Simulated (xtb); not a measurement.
xtb input (GFN2-xTB):

```bash
xtb mol.xyz --gfn 2 --sp --chrg 0 --uhf 1
```
mol.xyz:
```
7

C     -1.38192253    -0.13927205    -0.03950925
C      0.07232282     0.01276621    -0.29983534
F      0.83790771    -1.01627305     0.08872367
F      0.61747461     1.15976769     0.12820353
H     -1.57576307    -0.17849429     1.04003681
H     -1.74308063    -1.06007160    -0.49417923
H     -1.92199894     0.70614912    -0.46213473
```

Output:

```
           -------------------------------------------------
          |                Calculation Setup                |
           -------------------------------------------------

           -------------------------------------------------
          |                 G F N 2 - x T B                 |
           -------------------------------------------------

        Reference                      10.1021/acs.jctc.8b01176
      * Hamiltonian:
        H0-scaling (s, p, d)           1.850000    2.230000    2.230000
        zeta-weighting                 0.500000
      * Dispersion:
        s8                             2.700000
        a1                             0.520000
        a2                             5.000000
        s9                             5.000000
      * Repulsion:
        kExp                           1.500000    1.000000
        rExp                           1.000000
      * Coulomb:
        alpha                          2.000000
        third order                    shell-resolved
        anisotropic                    true
        a3                             3.000000
        a5                             4.000000
        cn-shift                       1.200000
        cn-exp                         4.000000
        max-rad                        5.000000

          ...................................................
          :                      SETUP                      :
          :.................................................:
          :  # basis functions                  19          :
          :  # atomic orbitals                  19          :
          :  # shells                           11          :
          :  # electrons                        25          :
          :  max. iterations                   250          :
          :  Hamiltonian                  GFN2-xTB          :
          :  restarted?                      false          :
          :  GBSA solvation                  false          :
          :  PC potential                    false          :
          :  electronic temp.          300.0000000     K    :
          :  accuracy                    1.0000000          :
          :  -> integral cutoff          0.2500000E+02      :
          :  -> integral neglect         0.1000000E-07      :
          :  -> SCF convergence          0.1000000E-05 Eh   :
          :  -> wf. convergence          0.1000000E-03 e    :
          :  Broyden damping             0.4000000          :
          :  net charge                          0          :
          :  unpaired electrons                  1          :
          ...................................................

 iter      E             dE          RMSdq      gap      omega  full diag
   1    -15.2711905 -0.152712E+02  0.346E+00   11.05       0.0  T
   2    -15.2868903 -0.156998E-01  0.189E+00   11.42       1.0  T
   3    -15.2877537 -0.863424E-03  0.923E-01   11.35       1.0  T
   4    -15.2882364 -0.482709E-03  0.146E-01   11.41       1.0  T
   5    -15.2882522 -0.157938E-04  0.609E-02   11.39       1.0  T
   6    -15.2882553 -0.306086E-05  0.210E-02   11.39       1.8  T
   7    -15.2882554 -0.977590E-07  0.371E-03   11.39      10.2  T
   8    -15.2882555 -0.656454E-07  0.824E-04   11.39      45.9  T
   9    -15.2882555 -0.425548E-09  0.128E-04   11.39     295.2  T

   *** convergence criteria satisfied after 9 iterations ***

         #    Occupation            Energy/Eh            Energy/eV
      -------------------------------------------------------------
         1        2.0000           -0.8498839             -23.1265
       ...           ...                  ...                  ...
         7        2.0000           -0.5636813             -15.3385
         8        2.0000           -0.5245297             -14.2732
         9        2.0000           -0.5156436             -14.0314
        10        2.0000           -0.5124518             -13.9445
        11        2.0000           -0.5045350             -13.7291
        12        2.0000           -0.4919562             -13.3868
        13        1.0000           -0.3508912              -9.5482 (HOMO)
        14                          0.0677430               1.8434 (LUMO)
        15                          0.0721244               1.9626
        16                          0.1365048               3.7145
        17                          0.1698916               4.6230
        18                          0.2163565               5.8874
        19                          0.2397150               6.5230
      -------------------------------------------------------------
                  HL-Gap            0.4186342 Eh           11.3916 eV
             Fermi-level           -0.2814989 Eh           -7.6600 eV

 SCC (total)                   0 d,  0 h,  0 min,  0.006 sec
 SCC setup                      ...        0 min,  0.000 sec (  0.778%)
 Dispersion                     ...        0 min,  0.000 sec (  0.326%)
 classical contributions        ...        0 min,  0.000 sec (  0.125%)
 integral evaluation            ...        0 min,  0.000 sec (  5.134%)
 iterations                     ...        0 min,  0.005 sec ( 84.284%)
 molecular gradient             ...        0 min,  0.000 sec (  8.251%)
 printout                       ...        0 min,  0.000 sec (  1.021%)

         :::::::::::::::::::::::::::::::::::::::::::::::::::::
         ::                     SUMMARY                     ::
         :::::::::::::::::::::::::::::::::::::::::::::::::::::
         :: total energy             -15.198745586575 Eh    ::
         :: gradient norm              0.012130845005 Eh/a0 ::
         :: HOMO-LUMO gap             11.391615654302 eV    ::
         ::.................................................::
         :: SCC energy               -15.288255244243 Eh    ::
         :: -> isotropic ES            0.019248310135 Eh    ::
         :: -> anisotropic ES          0.000405307608 Eh    ::
         :: -> anisotropic XC         -0.005056786757 Eh    ::
         :: -> dispersion             -0.002105579234 Eh    ::
         :: repulsion energy           0.089509657668 Eh    ::
         :: add. restraining           0.000000000000 Eh    ::
         :: total charge              -0.000000000000 e     ::
         :::::::::::::::::::::::::::::::::::::::::::::::::::::

           -------------------------------------------------
          |                Property Printout                |
           -------------------------------------------------

    * Orbital Energies and Occupations

         #    Occupation            Energy/Eh            Energy/eV
      -------------------------------------------------------------
         1        2.0000           -0.8498839             -23.1265
         2        2.0000           -0.8416624             -22.9028
         3        2.0000           -0.6592448             -17.9390
         4        2.0000           -0.6156699             -16.7532
         5        2.0000           -0.5858774             -15.9425
         6        2.0000           -0.5709133             -15.5353
         7        2.0000           -0.5636813             -15.3385
         8        2.0000           -0.5245297             -14.2732
         9        2.0000           -0.5156436             -14.0314
        10        2.0000           -0.5124518             -13.9445
        11        2.0000           -0.5045350             -13.7291
        12        2.0000           -0.4919562             -13.3868
        13        1.0000           -0.3508912              -9.5482 (HOMO)
        14                          0.0677430               1.8434 (LUMO)
        15                          0.0721244               1.9626
        16                          0.1365048               3.7145
Note: The following floating-point exceptions are signalling: IEEE_UNDERFLOW_FLAG IEEE_DENORMAL
normal termination of xtb
        17                          0.1698916               4.6230
        18                          0.2163565               5.8874
        19                          0.2397150               6.5230
      -------------------------------------------------------------
                  HL-Gap            0.4186342 Eh           11.3916 eV
             Fermi-level           -0.2814989 Eh           -7.6600 eV

     #   Z          covCN         q      C6AA      α(0)
     1   6 C        3.752    -0.125    22.956     6.832
     2   6 C        2.546     0.242    23.016     7.841
     3   9 F        0.786    -0.183    11.063     3.929
     4   9 F        0.786    -0.183    11.063     3.929
     5   1 H        0.924     0.089     1.887     2.148
     6   1 H        0.925     0.080     1.980     2.201
     7   1 H        0.925     0.080     1.980     2.201

 Mol. C6AA /au·bohr⁶  :        410.885310
 Mol. C8AA /au·bohr⁸  :       8644.428169
 Mol. α(0) /au        :         29.080610

Wiberg/Mayer (AO) data.
largest (>0.10) Wiberg bond orders for each atom

 ---------------------------------------------------------------------------
     #   Z sym  total        # sym  WBO       # sym  WBO       # sym  WBO
 ---------------------------------------------------------------------------
     1   6 C    3.987 --     2 C    1.055     7 H    0.975     6 H    0.975
                             5 H    0.931
     2   6 C    3.223 --     3 F    1.058     4 F    1.058     1 C    1.055
     3   9 F    1.164 --     2 C    1.058
     4   9 F    1.164 --     2 C    1.058
     5   1 H    0.989 --     1 C    0.931
     6   1 H    0.994 --     1 C    0.975
     7   1 H    0.994 --     1 C    0.975
 ---------------------------------------------------------------------------

Topologies differ in total number of bonds
Writing topology from bond orders to xtbtopo.mol

molecular dipole:
                 x           y           z       tot (Debye)
 q only:       -0.963      -0.094      -0.172
   full:       -1.015      -0.101      -0.093       2.603
molecular quadrupole (traceless):
                xx          xy          yy          xz          yz          zz
 q only:        1.433       0.350      -1.937      -0.250      -0.070       0.504
  q+dip:        1.428       0.452      -2.864      -0.661      -0.146       1.436
   full:        1.350       0.424      -2.674      -0.623      -0.136       1.324

           -------------------------------------------------
          | TOTAL ENERGY              -15.198745586575 Eh   |
          | GRADIENT NORM               0.012130845005 Eh/α |
          | HOMO-LUMO GAP              11.391615654302 eV   |
           -------------------------------------------------

------------------------------------------------------------------------
------------------------------------------------------------------------
 total:
 SCF:
```
